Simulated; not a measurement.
All-electron atom: At I in [Hg] 6p5.

Method: scalar-relativistic Kohn-Sham, LDA (Slater exchange, VWN5 correlation), spin-polarised, spherical densities, point nucleus; open shells are filled with parallel spins first (spin-orbit coupling, left out, can overturn this in heavy ions); computed with a radial shooting solver on a logarithmic mesh with Libxc functionals.

Energy parts (eV):
total: -621943.35
kinetic: 710840.63
electron-nucleus: -1559144.66
Hartree: 237225.38
exchange-correlation: -10864.70

Orbitals (lengths in bohr, moments of r in powers of bohr; r(90%) holds 90 % of the orbital's charge):
| orbital | occ. | eigenvalue (eV) | r(90%) | <r^2> |
|---|---|---|---|---|
| 1s up | 1 | -95870.94 | 0.0281 | 0.0003251 |
| 1s down | 1 | -95870.92 | 0.0281 | 0.0003251 |
| 2s up | 1 | -17381.61 | 0.100 | 0.004911 |
| 2s down | 1 | -17381.60 | 0.100 | 0.004911 |
| 2p up | 3 | -14783.91 | 0.0961 | 0.004239 |
| 2p down | 3 | -14783.90 | 0.0961 | 0.004239 |
| 3s up | 1 | -4240.541 | 0.244 | 0.03153 |
| 3s down | 1 | -4240.530 | 0.244 | 0.03153 |
| 3p up | 3 | -3503.926 | 0.252 | 0.03297 |
| 3p down | 3 | -3503.913 | 0.252 | 0.03297 |
| 3d up | 5 | -2787.141 | 0.237 | 0.02733 |
| 3d down | 5 | -2787.130 | 0.237 | 0.02733 |
| 4s up | 1 | -997.9471 | 0.520 | 0.1490 |
| 4s down | 1 | -997.9286 | 0.520 | 0.1490 |
| 4p up | 3 | -756.7423 | 0.562 | 0.1716 |
| 4p down | 3 | -756.7222 | 0.562 | 0.1716 |
| 4d up | 5 | -488.5127 | 0.604 | 0.1906 |
| 4d down | 5 | -488.4907 | 0.604 | 0.1906 |
| 4f up | 7 | -194.8467 | 0.657 | 0.2072 |
| 4f down | 7 | -194.8228 | 0.657 | 0.2072 |
| 5s up | 1 | -186.7463 | 1.12 | 0.6947 |
| 5s down | 1 | -186.6959 | 1.12 | 0.6946 |
| 5p up | 3 | -116.9256 | 1.28 | 0.9012 |
| 5p down | 3 | -116.8678 | 1.28 | 0.9006 |
| 5d up | 5 | -39.7888 | 1.67 | 1.453 |
| 5d down | 5 | -39.6672 | 1.67 | 1.447 |
| 6s up | 1 | -19.8719 | 2.83 | 4.281 |
| 6s down | 1 | -19.4220 | 2.82 | 4.269 |
| 6p up | 3 | -7.0718 | 3.92 | 7.884 |
| 6p down | 2 | -6.5924 | 3.97 | 8.027 |
| 7s up | 0 | -0.7657 | 9.87 | 48.85 |
| 7s down | 0 | -0.6754 | 10.3 | 52.52 |

The highest occupied level is 6p down at -6.592 eV. Summed over all electrons, <r^2> = 76.26 bohr^2, which gives a Langevin (diamagnetic) susceptibility term of -60.4 x 10^-6 cm^3/mol. The density falls to 0.001 e/bohr^3 at r = 4.66 bohr. Spin moment in Bohr magnetons: 1.

Cost: the calculation behind this took 0.38 s (wall time) on one thread (processor not recorded).
